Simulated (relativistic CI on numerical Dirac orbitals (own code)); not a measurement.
Forbidden lines of Fl41+

Method of calculation: Dirac-Coulomb-Breit CI, orbitals from a KLI potential per configuration, model QED (radiative potential, 1s self-energy scaled to tabulated hydrogen-like ionisation energies up to Z = 110 and extrapolated), unscaled Slater integrals (own radial code, finite nucleus).

Configurations in the expansion (outside the closed core [Kr] 4d10 4f14): 5s²5p⁶5d⁵, 5s²5p⁶5d⁴5f, 5s²5p⁵5d⁶, 5s²5p⁶5d³5f6s, 5s²5p⁶5d⁴6p, 5s²5p⁶5d³6s6p, 5s²5p⁶5d³6s², 5s²5p⁶5d²5f6s², 5s²5p⁶5d²6s²6p, 5p⁶5d⁷, 5p⁵5d⁸. Double excitations out of closed p, d and f shells are left out; levels of such configurations are missing from the list, as are those of other unlisted configurations, and high levels can miss mixing partners.

```csv
λ vac (Å),Lower,Upper,Type,A (s⁻¹),E lower (cm⁻¹),E upper (cm⁻¹)
225.06,5s²5p⁶5d⁵ ²D5/2 [1],5s²5p⁶5d⁵ ²D3/2 [10],M1,4.96e+04,0,444329
245.52,5s²5p⁶5d⁵ ⁴D3/2 [4],5s²5p⁶5d⁵ ⁴P1/2 [23],M1,3.49e+05,352035,759335
252.48,5s²5p⁶5d⁵ ⁶S5/2 [2],5s²5p⁶5d⁵ ⁴P3/2 [17],M1,4.14e+05,313652,709718
254.89,5s²5p⁶5d⁵ ⁴G7/2 [3],5s²5p⁶5d⁵ ⁴F5/2 [21],M1,3.43e+05,347626,739953
255.13,5s²5p⁶5d⁵ ²D5/2 [1],5s²5p⁶5d⁵ ²F7/2 [8],M1,1.61e+04,0,391953
256.35,5s²5p⁶5d⁵ ⁴D3/2 [4],5s²5p⁶5d⁵ ²D3/2 [22],M1,9.68e+04,352035,742133
257.79,5s²5p⁶5d⁵ ⁴D3/2 [4],5s²5p⁶5d⁵ ⁴F5/2 [21],M1,1.67e+05,352035,739953
261.17,5s²5p⁶5d⁵ ⁴G7/2 [3],5s²5p⁶5d⁵ ²H9/2 [19],M1,1.54e+05,347626,730515
266.37,5s²5p⁶5d⁵ ²H11/2 [5],5s²5p⁶5d⁵ ²H9/2 [19],M1,1.88e+05,355096,730515
269.45,5s²5p⁶5d⁵ ⁶S5/2 [2],5s²5p⁶5d⁵ ⁴D7/2 [12],M1,2.52e+05,313652,684779
271.56,5s²5p⁶5d⁵ ²G9/2 [6],5s²5p⁶5d⁵ ²G7/2 [20],M1,1.81e+05,369456,737705
272.93,5s²5p⁶5d⁵ ²S1/2 [9],5s²5p⁶5d⁵ ⁴P1/2 [23],M1,3.91e+05,392939,759335
273.62,5s²5p⁶5d⁵ ⁴G7/2 [3],5s²5p⁶5d⁵ ²F5/2 [18],M1,3.07e+05,347626,713097
276.45,5s²5p⁶5d⁵ ²D5/2 [7],5s²5p⁶5d⁵ ²D3/2 [22],M1,2.58e+05,380402,742133
276.96,5s²5p⁶5d⁵ ⁴D3/2 [4],5s²5p⁶5d⁵ ²F5/2 [18],M1,1.32e+05,352035,713097
276.96,5s²5p⁶5d⁵ ²G9/2 [6],5s²5p⁶5d⁵ ²H9/2 [19],M1,5.79e+05,369456,730515
278.13,5s²5p⁶5d⁵ ²D5/2 [7],5s²5p⁶5d⁵ ⁴F5/2 [21],M1,3.17e+04,380402,739953
279.58,5s²5p⁶5d⁵ ⁴D3/2 [4],5s²5p⁶5d⁵ ⁴P3/2 [17],M1,7.90e+05,352035,709718
283.86,5s²5p⁶5d⁵ ⁴D3/2 [4],5s²5p⁶5d⁵ ⁴D1/2 [15],M1,8.50e+05,352035,704327
283.99,5s²5p⁶5d⁵ ²H11/2 [5],5s²5p⁶5d⁵ ²I13/2 [16],M1,1.33e+05,355096,707226
284.06,5s²5p⁶5d⁵ ²D5/2 [1],5s²5p⁶5d⁵ ⁴D3/2 [4],M1,8.53e+05,0,352035
286.37,5s²5p⁶5d⁵ ²S1/2 [9],5s²5p⁶5d⁵ ²D3/2 [22],M1,5.32e+04,392939,742133
287.36,5s²5p⁶5d⁵ ²F7/2 [8],5s²5p⁶5d⁵ ⁴F5/2 [21],M1,3.32e+05,391953,739953
287.67,5s²5p⁶5d⁵ ²D5/2 [1],5s²5p⁶5d⁵ ⁴G7/2 [3],M1,4.13e+05,0,347626
289.06,5s²5p⁶5d⁵ ⁴G7/2 [3],5s²5p⁶5d⁵ ⁴G9/2 [14],M1,3.51e+05,347626,693571
289.22,5s²5p⁶5d⁵ ²F7/2 [8],5s²5p⁶5d⁵ ²G7/2 [20],M1,1.09e+05,391953,737705
291.37,5s²5p⁶5d⁵ ⁶S5/2 [2],5s²5p⁶5d⁵ ⁶S5/2 [11],M1,1.57e+06,313652,656853
295.37,5s²5p⁶5d⁵ ²F7/2 [8],5s²5p⁶5d⁵ ²H9/2 [19],M1,9.40e+04,391953,730515
295.44,5s²5p⁶5d⁵ ²H11/2 [5],5s²5p⁶5d⁵ ⁴G9/2 [14],M1,2.25e+05,355096,693571
296.60,5s²5p⁶5d⁵ ⁴G7/2 [3],5s²5p⁶5d⁵ ⁴D7/2 [12],M1,3.63e+05,347626,684779
299.37,5s²5p⁶5d⁵ ²H11/2 [5],5s²5p⁶5d⁵ ⁴G11/2 [13],M1,5.77e+05,355096,689128
300.58,5s²5p⁶5d⁵ ²D5/2 [7],5s²5p⁶5d⁵ ²F5/2 [18],M1,3.29e+05,380402,713097
303.66,5s²5p⁶5d⁵ ²D5/2 [7],5s²5p⁶5d⁵ ⁴P3/2 [17],M1,2.78e+05,380402,709718
311.39,5s²5p⁶5d⁵ ²F7/2 [8],5s²5p⁶5d⁵ ²F5/2 [18],M1,9.94e+04,391953,713097
312.82,5s²5p⁶5d⁵ ²G9/2 [6],5s²5p⁶5d⁵ ⁴G11/2 [13],M1,9.86e+04,369456,689128
315.68,5s²5p⁶5d⁵ ²S1/2 [9],5s²5p⁶5d⁵ ⁴P3/2 [17],M1,8.69e+04,392939,709718
317.13,5s²5p⁶5d⁵ ²G9/2 [6],5s²5p⁶5d⁵ ⁴D7/2 [12],M1,2.28e+05,369456,684779
318.82,5s²5p⁶5d⁵ ²D5/2 [1],5s²5p⁶5d⁵ ⁶S5/2 [2],M1,9.15e+05,0,313652
321.14,5s²5p⁶5d⁵ ²S1/2 [9],5s²5p⁶5d⁵ ⁴D1/2 [15],M1,3.17e+05,392939,704327
323.39,5s²5p⁶5d⁵ ⁴G7/2 [3],5s²5p⁶5d⁵ ⁶S5/2 [11],M1,1.09e+05,347626,656853
328.06,5s²5p⁶5d⁵ ⁴D3/2 [4],5s²5p⁶5d⁵ ⁶S5/2 [11],M1,4.75e+04,352035,656853
328.54,5s²5p⁶5d⁵ ²D5/2 [7],5s²5p⁶5d⁵ ⁴D7/2 [12],M1,1.61e+05,380402,684779
331.55,5s²5p⁶5d⁵ ²F7/2 [8],5s²5p⁶5d⁵ ⁴G9/2 [14],M1,9.14e+04,391953,693571
338.27,5s²5p⁶5d⁵ ²D3/2 [10],5s²5p⁶5d⁵ ⁴F5/2 [21],M1,2.40e+05,444329,739953
372.07,5s²5p⁶5d⁵ ²D3/2 [10],5s²5p⁶5d⁵ ²F5/2 [18],M1,4.82e+04,444329,713097
```

Terms are leading LS components. Brackets give the number of a level in order of energy, since labels repeat. The list gives strong lines, with weight on those to low levels, among the lowest 200 of 1569 levels, so that lines to higher ones, which can be the strongest, are missing. Levels whose partners in the same complex of configurations lie outside the list can be far off, and so can their lines. Rates are taken at the computed energies, electric ones in the length gauge.

At this charge energies of transitions that change n are usually good to better than 1 %, and those within a shell (Δn = 0) to a few per cent.

(1) From the table, what is the radiative lifetime of 5s²5p⁶5d⁵ ⁴F5/2?

Answers

(1) The listed rates from this level add up to about 1.11e+06 s⁻¹, 99 % of its decay; with all channels τ = 8.90e-07 s.

LS names give the leading component of a level, which can be under half, so a name can repeat, a term be missing and a line seem to break the LS rules.

Timing: the run behind this took 2.2 s of wall time on one thread of Arm Neoverse N1. The host was shared, so the time is rough.
